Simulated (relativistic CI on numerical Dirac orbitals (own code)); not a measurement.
**What each ingredient does to the levels of Md XXX**

Base calculation: Dirac-Coulomb-Breit CI, orbitals from a KLI potential per configuration, model QED, unscaled Slater integrals.

Configurations in the expansion (outside the closed core [Kr] 4d10 4f14): 5s2 5p6 5d4, 5s2 5p6 5d3 5f, 5s2 5p5 5d5, 5s2 5p6 5d3 6s, 5s2 5p6 5d3 5g, 5s 5p6 5d5, 5s2 5p6 5d3 6p, 5s2 5p6 5d2 5f 6s, 5s 5p6 5d4 5f, 5s2 5p6 5d2 6s 6p, 5s2 5p6 5d3 6d, 5s2 5p6 5d2 6s2, 5s2 5p6 5d 5f 6s2, 5s2 5p6 5d 5g 6s2, 5s2 5p6 5d 6s2 6p, 5p6 5d6, 5p5 5d7. Double excitations out of closed p, d and f shells are left out; levels of such configurations are missing from the list, as are those of other unlisted configurations, and high levels can miss mixing partners.

Variants: (1) P86 correlation estimate; (2) QED terms removed; (3) only the first 3 configurations. Shifts of the energy above 5s2 5p6 5d4 3P_0, in cm⁻¹, for the lowest level and the first level of each name with at least 55 % of one term (blank where a level changes its place among those of its configuration and J or its character, or is not in the variant):

```csv
Level,Base,Δ(1),Δ(2),Δ(3)
5s2 5p6 5d4 3P_0,0,0,0,0
5s2 5p6 5d4 5D_1,140754,0,-335,-480
5s2 5p6 5d4 5D_0,302020,0,-663,-5
5s2 5p6 5d4 3H_5,324867,+6,-665,+220
5s2 5p6 5d4 3G_5,491470,+6,-999,+615
5s2 5p6 5d4 1S_0,529323,+10,-967,+3788
5s2 5p6 5d4 3P_1,544038,+12,-989,+2383
5s2 5p6 5d4 1G_4,548819,+11,-990,+1644
```

At this charge energies of transitions that change n are usually good to better than 1 %, and those within a shell (Δn = 0) to a few per cent. Terms inside the open d or f shell come out 10 to 20 % too wide with unscaled integrals.

Ionisation energy from the two ground configurations alone: base 884.732 eV; P86 correlation estimate 886.657 eV. The NIST ASD value (theoretical) is 885 eV.

LS names give the leading component of a level, which can be under half, so a name can repeat, a term be missing and a line seem to break the LS rules.

Cost: 4 timed runs behind this needed 0.68 to 3.6 s of wall time each, on one thread of Arm Neoverse N1. The hosts were shared with other jobs.
